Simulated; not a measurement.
A set of 12 reactions (carbene extrusion), with CCSD(T)/CBS values in kJ/mol:

| reaction | ΔE |
| --- | --- |
| `C[S][AlH][OH]` → `[CH2]` (triplet) + `[OH][AlH][SH]` | 416.5 |
| `CCCSC` → `[CH2]` (triplet) + `CCCS` | 431.5 |
| `CO[SiH](F)S[SiH2]Cl` → `[CH2]` (triplet) + `O[SiH](F)S[SiH2]Cl` | 378.7 |
| `CN[BH][GeH3]` → `N[BH][GeH3]` + `[CH2]` (triplet) | 404.8 |
| `C[B]1[O][GeH2]1` → `[BH]1[O][GeH2]1` + `[CH2]` (triplet) | 494.9 |
| `BrC[SiH2]Br` → `[CH2]` (triplet) + `Br[SiH2]Br` | 330.6 |
| `CCCSC` → `CCSC` + `[CH2]` (triplet) | 436.4 |
| `CC1[SiH2][SiH2]1` → `C1[SiH2][SiH2]1` + `[CH2]` (triplet) | 425.6 |
| `C[N](C)[In]([Cl])[Cl]` → `[CH2]` (triplet) + `C[NH][In]([Cl])[Cl]` | 411.0 |
| `CN/C=C/C=O` → `N/C=C/C=O` + `[CH2]` (triplet) | 408.2 |
| `C[NH][Zr]([Cl])([Cl])[Cl]` → `[CH2]` (triplet) + `[NH2][Zr]([Cl])([Cl])[Cl]` | 404.8 |
| `C[NH][AlH][NH2]` → `[CH2]` (triplet) + `[NH2][AlH][NH2]` | 390.2 |

Gas-phase electronic energies from the program, PBE0-D4/def2-TZVP geometries. CCSD(T)/CBS adds triple-zeta CCSD(T) − MP2 to the extrapolated MP2 energy (def2 sets, frozen cores). This one scheme is used for every species. Double bonds are as drawn, so ΔE can hold a change between cis and trans. DFT in def2-TZVPP. B3LYP here is the variant with VWN-RPA as its local correlation; programs differ in this. Triplets are unrestricted, without spin–orbit coupling. def2 core potentials past Kr. For Br, Ge, In, Zr outer-core shells are correlated without core-valence functions, which leaves a few kJ/mol of doubt a bond. Scalar relativity is left out up to krypton. Each species was taken in one conformer, which may not be the lowest.

Task: Give the mean, mean absolute and largest difference (level minus CCSD(T)/CBS, kJ/mol) for: PBE-D4, r2SCAN-D4, PBE0-D4, ωB97M-V, B2PLYP, PBE, r2SCAN, B3LYP, CCSD/def2-TZVPP, MP2/def2-QZVPP, SCS-MP2/def2-QZVPP, HF/CBS(def2), MP2/CBS(def2), CCSD/CBS(def2). (Estimate.)

Result: The calculation gave: 
| level | mean | mean absolute | largest |
| --- | --- | --- | --- |
| PBE-D4 | 8.4 | 8.4 | 10.7 |
| r2SCAN-D4 | -22.3 | 22.3 | -24.5 |
| PBE0-D4 | -1.6 | 1.9 | -4.0 |
| ωB97M-V | 2.1 | 2.1 | 4.4 |
| B2PLYP | -9.1 | 9.1 | -11.9 |
| PBE | 1.6 | 2.5 | 4.5 |
| r2SCAN | -24.2 | 24.2 | -26.4 |
| B3LYP | -16.1 | 16.1 | -20.9 |
| CCSD/def2-TZVPP | -22.3 | 22.3 | -26.1 |
| MP2/def2-QZVPP | 7.8 | 7.8 | 9.8 |
| SCS-MP2/def2-QZVPP | 10.3 | 10.3 | 11.9 |
| HF/CBS(def2) | -148.1 | 148.1 | -154.1 |
| MP2/CBS(def2) | 12.2 | 12.2 | 15.5 |
| CCSD/CBS(def2) | -11.8 | 11.8 | -12.9 |

The largest T1 diagnostic in the set is 0.017, for `[BH]1[O][GeH2]1` (customary mark 0.02).

CCSD(T)/CBS is a level of theory with its own doubt, and the functionals carry their triple-zeta basis error, so these figures describe this set and don't rank the functionals.

Wall times of runs on species here (3 to 15 atoms): PBE-D4/def2-TZVPP single point (24 runs), 0.5 to 13 s each on 2 to 4 threads, plus one NVIDIA H100 GPU for 4 of the runs; r2SCAN-D4/def2-TZVPP single point (24 runs), 0.91 to 17 s each on 2 to 4 threads, plus one NVIDIA H100 GPU for 4 of the runs; wB97M-V/def2-TZVPP single point (24 runs), 1.6 to 32 s each on 2 to 4 threads, plus one NVIDIA H100 GPU for 4 of the runs; MP2/def2-QZVPP single point (22 runs), 4.2 to 53 s each on 2 to 4 threads, plus one NVIDIA H100 GPU for 4 of the runs; CCSD(T)/def2-TZVPP single point (24 runs), 1 s to 6.9 min each on 2 to 4 threads, plus one NVIDIA H100 GPU for 4 of the runs; CCSD(T)/def2-QZVPP single point (2 runs), 5.5 s to 8.8 min each on 2 to 4 threads. They ran on various AMD EPYC, Arm Neoverse and Intel Xeon processors (where recorded). Some hosts and some GPUs were shared with other jobs. The program was a development build.
